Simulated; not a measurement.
Ni2+, 26 electrons, occupied as [Ar] 3d(3/2: 4, 5/2: 3) 4p(1/2: 1, 3/2: 0) (not the ground configuration).

All-electron calculation, Dirac Kohn-Sham, BLYP, spin-unpolarised, spherical densities, finite nucleus; Fermi nuclear charge, rms radius 3.7757 fm. Program: a radial shooting solver on a logarithmic mesh with Libxc functionals.

Energy parts (eV):
total: -41344.197
kinetic: 42017.184
electron-nucleus: -98601.148
Hartree: 16948.288
exchange-correlation: -1708.521

Orbitals (lengths in bohr, moments of r in powers of bohr):
orbital  occ.  eigenvalue (eV)     <r^2>  small-component weight
1s1/2       2        -8241.696  0.003935                1.02e-02
2s1/2       2        -1011.067   0.07077                1.91e-03
2p1/2       2        -885.8588   0.05584                1.89e-03
2p3/2       4        -868.3628   0.05741                1.86e-03
3s1/2       2        -139.3681    0.6245                4.26e-04
3p1/2       2        -101.1219    0.6868                3.83e-04
3p3/2       4         -98.8646    0.7041                3.76e-04
3d3/2       4         -36.3913     1.053                2.64e-04
3d5/2       3         -36.1230     1.064                2.62e-04
4p1/2       1         -17.7176     7.975                4.43e-05
4p3/2       0         -17.5344     8.122                4.37e-05

The highest occupied level is 4p1/2 at -17.718 eV. Summed over all electrons, <r^2> = 21.31 bohr^2, which gives a Langevin (diamagnetic) susceptibility term of -16.9 x 10^-6 cm^3/mol. The electron density at the nucleus is 1.961e+04 e/bohr^3.

Run time: the calculation behind this took 0.12 s (wall time) on one thread (processor not recorded).
